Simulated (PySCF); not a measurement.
Finite-field polarisability of V²⁺ (vanadium, charge +2)

[Ar] 3d3, high-spin 4F determinant. Computed with PySCF 2.14 in aug-cc-pVTZ-DK (8s7p5d3f2g, 93 functions), with scalar relativity by spin-free X2C-1e. Frozen: [Ar]. Energy changes in a uniform field (μhartree):

| axis | F (au) | HF | MP2 | CCSD | CCSD(T) |
| --- | --- | --- | --- | --- | --- |
| x | 0.0071 | -100.988 | -104.179 | -105.692 | -105.840 |
| x | 0.0142 | -404.122 | -416.910 | -422.978 | -423.572 |
| y | 0.0071 | -100.988 | -104.179 | -105.692 | -105.840 |
| y | 0.0142 | -404.122 | -416.910 | -422.978 | -423.572 |
| z | 0.0071 | -100.988 | -104.179 | -105.692 | -105.840 |
| z | 0.0142 | -404.122 | -416.910 | -422.978 | -423.572 |

Q: Derive α along x at CCSD(T) from the two fields.

A: With ΔE = −αF²/2 − γF⁴/24, α = −(16 ΔE(F) − ΔE(2F))/(6F²) = 4.198 bohr³.

Q: And the mean polarisability at each level?

A: HF 4.006, MP2 4.133, CCSD 4.193, CCSD(T) 4.198 bohr³.
